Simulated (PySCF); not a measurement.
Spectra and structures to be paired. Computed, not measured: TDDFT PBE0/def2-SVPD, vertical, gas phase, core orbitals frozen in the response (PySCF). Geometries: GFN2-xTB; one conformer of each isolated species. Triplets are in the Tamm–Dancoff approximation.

A. `N#C[C@H](C(F)F)CC`
B. `C#CCP(CO)CC#N`
C. `NC[SiH2]CC[SiH3]`
D. `FCC1=C(F)CNC1`

Lowest singlet levels (six at most, fewer where fewer were computed) with oscillator strengths:

1. 204 nm (f 0.051); 196 nm (f 0.025); 193 nm (f 0.020); 189 nm (f 0.003); 184 nm (f 0.013); 183 nm (f 0.021); T1 5.05 eV
2. 158 nm (f 0.000); 152 nm (f 0.010); 151 nm (f 0.002); 138 nm (f 0.018); 137 nm (f 0.039); 136 nm (f 0.011); T1 6.43 eV
3. 225 nm (f 0.007); 200 nm (f 0.015); 191 nm (f 0.021); 186 nm (f 0.004); 182 nm (f 0.041); 180 nm (f 0.005); T1 5.28 eV
4. 217 nm (f 0.014); 199 nm (f 0.002); 187 nm (f 0.006); 182 nm (f 0.112); 180 nm (f 0.138); 175 nm (f 0.014); T1 4.31 eV

Question: Which spectrum belongs to which structure?

Answer: 1 = B, 2 = A, 3 = C, 4 = D.
- A: S1 at 7.83 eV, HOMO-1→LUMO+1 (51%), HOMO→LUMO (21%), HOMO→LUMO+2 (8%); Löwdin shares by element: HOMO carbon 40% or more, nitrogen 26% (atoms not listed hold the other 35%); LUMO carbon 30% or more, nitrogen 15%, hydrogen 15% or more (atoms not listed hold the other 40%); HOMO -9.64 and LUMO 0.18 eV.
- B: S1 at 6.08 eV, HOMO→LUMO (93%); Löwdin shares by element: HOMO phosphorus 54%, carbon 28% or more (atoms not listed hold the other 18%); LUMO phosphorus 27%, carbon 19% or more, oxygen 15% (atoms not listed hold the other 39%); HOMO -7.51 and LUMO -0.28 eV.
- C: S1 at 5.52 eV, HOMO→LUMO (86%); Löwdin shares by element: HOMO nitrogen 52%, carbon 18% or more, silicon 11% or more, hydrogen 5% or more; LUMO silicon 29%, carbon 16% or more (atoms not listed hold the other 55%); HOMO -6.53 and LUMO 0.12 eV.
- D: S1 at 5.71 eV, HOMO→LUMO (91%); Löwdin shares by element: HOMO nitrogen 48%, carbon 26% or more (atoms not listed hold the other 27%); LUMO carbon 63% or more, fluorine 7% or more (atoms not listed hold the other 31%); HOMO -6.93 and LUMO 0.06 eV.

Time and hardware: 4 timed runs behind this (TDDFT PBE0/def2-SVPD; inputs of 15 to 19 atoms) needed 32 to 87 s of wall time each, on one thread of various Arm Neoverse and Intel Xeon processors (where recorded). Some hosts were shared, so the times are rough.
